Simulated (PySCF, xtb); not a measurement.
B(H)(Cl)2(NH3) (BCl2H4N), SMILES ClBCl.N (of its parts, which are bonded in the computed structure), neutral, multiplicity 1. Atoms are numbered in the order given.

```xyz
8

B     -0.5491     0.2109     0.0000
H     -1.7466     0.3748     0.0000
Cl     0.0795    -0.5677     1.5552
Cl     0.0795    -0.5677    -1.5552
N      0.1314     1.6917     0.0000
H      1.1525     1.5957     0.0000
H     -0.1415     2.2171     0.8359
H     -0.1415     2.2171    -0.8359
```
Charge 0, spin multiplicity 1.

Geometry: B3LYP-D3(BJ)/def2-SVP.

Method: IEF-PCM-B3LYP/def2-SVP run with PySCF.

The values are the electrostatic part of the solvation free energy, E(continuum) − E(gas) at the gas-phase geometry, in a cavity of scaled van der Waals radii (PySCF's table); cavitation and dispersion terms are not included. In vacuum the orbital gap is 7.24 eV. The dipole moment in vacuum is 6.33 D.

```csv
solvent,ε,ΔG(elec) (kcal/mol),dipole (D),gap (eV)
water,78.36,-15.9,7.73,8.92
dichloromethane,8.93,-13.6,7.52,8.68
chloroform,4.71,…,…,…
```

Task: Fill in the missing entries. (An estimate is asked for; the answer gives what the named calculation found.)

Result: 
- chloroform, ΔG(elec) (kcal/mol): -11.4
- chloroform, dipole (D): 7.33
- chloroform, gap (eV): 8.46

For comparison, GFN2-xTB/ALPB(water) (xtb, at the GFN2-xTB geometry, all terms of that model) gives -18.9 kcal/mol.
